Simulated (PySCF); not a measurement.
BrGeHS, neutral, multiplicity 1. Atoms are numbered in the order given.

```xyz
4

Ge     0.8345    -0.5865     0.0000
Br    -0.2956     1.4784     0.0000
S     -1.0045    -1.8721     0.0000
H     -0.2871    -3.0220     0.0000
```
Charge 0, spin multiplicity 1.

Coordinates come from a r2SCAN-D4/def2-SVP optimisation. Other conformers were not sampled.

Method: PySCF with PBE0/def2-TZVPD.

Mulliken values depend strongly on the basis, most of all with diffuse functions as here. ESP charges are fitted to the potential on shells at 1.4 to 2.0 van der Waals radii. Atomic charges (e):

```csv
atom,ESP fit,meta-Löwdin,Mulliken,IAO
Ge1,0.16,0.38,0.46,0.39
Br2,-0.12,-0.26,-0.30,-0.26
S3,-0.22,-0.22,-0.41,-0.24
H4,0.18,0.11,0.25,0.10
```
